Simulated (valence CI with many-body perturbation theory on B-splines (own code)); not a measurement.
## Ra XLVIII in brief

Level of theory: configuration interaction combined with many-body perturbation theory (CI+MBPT): five valence electrons over a frozen Dirac-Fock core [Kr], radial functions for each j: 7 s, 7 p, 8 d, 6 f, 4 g, 1 h, with the one-electron correlation potential Σ1 (screened to all orders), the two-electron term Σ2, the three-electron term Σ3, Breit, model QED; selected single and double excitations, second order for the rest (own B-spline code, finite nucleus).

No measured spectrum was set against this ion. As an estimate, large intervals hold to a few tenths of a per cent, small ones and those within an open d or f shell to about a per cent. The list stops below the first excitations out of the core. Only levels of the ground parity were solved; by the run's estimate the other parity begins above the list, which can be wrong where configurations are misplaced.

Levels are named by their leading jj configuration (3d3/2^4 stands for four electrons in 3d with j = 3/2), which in mixed levels can hold well under half, so a name can repeat and another be missing.

Rates and lifetimes use the calculated energies. Strong lines usually hold to 10 to 20 %, long lifetimes can be off by a factor of two.

Q: What is the ground level?

A: (4d3/2^4 4d5/2) J=5/2, composition 26 % 4d5 2D + 24 % 4d5 4P + 19 % 4d5 2F, g = 1.258.

Q: How well does LS coupling describe the low levels?

A: Among the lowest 20 levels the leading LS term, summed over configurations, holds 49 % on average. For single configurations the figures are 49 % in LS and 98 % in jj coupling. Terms mix most in the J = 5/2 level at 0 cm⁻¹, where the leading one holds 26 %.

Q: What is the ionisation energy?

A: 2545.5 eV; NIST lists 2544 ± 4 eV (theoretical).

Cost: the calculation behind this took 2.3 min of wall time on one thread of AMD EPYC 9R45 (Zen 5). The host was shared, so the time is rough.
